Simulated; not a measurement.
All-electron atom: Po II in [Hg] 6p3 (the NIST ground configuration).

Calculated with a radial shooting solver on a logarithmic mesh with Libxc functionals: scalar-relativistic Kohn-Sham, PBE, spin-polarised, spherical densities, point nucleus; open shells are filled with parallel spins first (spin-orbit coupling, left out, can overturn this in heavy ions).

Energy parts (hartree):
part                       energy
total                 -22192.4351
kinetic                25276.1915
electron-nucleus      -55528.9659
Hartree                 8462.9497
exchange-correlation    -402.6104

Orbitals (lengths in bohr, moments of r in powers of bohr):
orbital  occ.  eigenvalue (hartree)      <r^2>      <r>
1s up       1             -3428.676  0.0003351  0.01553
1s down     1             -3428.675  0.0003351  0.01553
2s up       1             -619.0568   0.005070  0.06536
2s down     1             -619.0561   0.005070  0.06536
2p up       3             -527.9264   0.004359  0.05968
2p down     3             -527.9251   0.004359  0.05968
3s up       1             -150.4798    0.03256   0.1687
3s down     1             -150.4788    0.03256   0.1687
3p up       3             -124.5453    0.03395   0.1711
3p down     3             -124.5440    0.03395   0.1711
3d up       5             -98.94956    0.02815   0.1551
3d down     5             -98.94847    0.02815   0.1551
4s up       1             -35.23579     0.1544   0.3700
4s down     1             -35.23398     0.1544   0.3700
4p up       3             -26.74326     0.1775   0.3954
4p down     3             -26.74132     0.1775   0.3954
4d up       5             -17.17516     0.1979   0.4143
4d down     5             -17.17297     0.1979   0.4143
4f up       7              -6.67236     0.2190   0.4290
4f down     7              -6.66986     0.2190   0.4290
5s up       1              -6.62845     0.7329   0.8092
5s down     1              -6.62313     0.7328   0.8092
5p up       3              -4.21315     0.9553   0.9211
5p down     3              -4.20783     0.9532   0.9203
5d up       5              -1.53492      1.598    1.177
5d down     5              -1.52071      1.565    1.167
6s up       1              -0.94338      4.605    2.025
6s down     1              -0.87559      4.516    2.003
6p up       3              -0.50611      7.672    2.604
6p down     0              -0.42812      7.874    2.631

The highest occupied level is 6p up at -13.772 eV. Summed over all electrons, <r^2> = 62.15 bohr^2, which gives a Langevin (diamagnetic) susceptibility term of -49.2 x 10^-6 cm^3/mol. For comparison, the ionisation energy in NIST's Atomic Spectra Database is 19 eV (semi-empirical). In exact Kohn-Sham theory the highest level is minus the ionisation energy, but local and semilocal functionals leave it too shallow, through self-interaction and a potential that decays too fast; potentials with the right tail come closer. Spin moment in Bohr magnetons: 3. The density falls to 0.001 e/bohr^3 at r = 4.33 bohr.

Timing: the run behind this needed 0.4 s on one thread (processor not recorded).
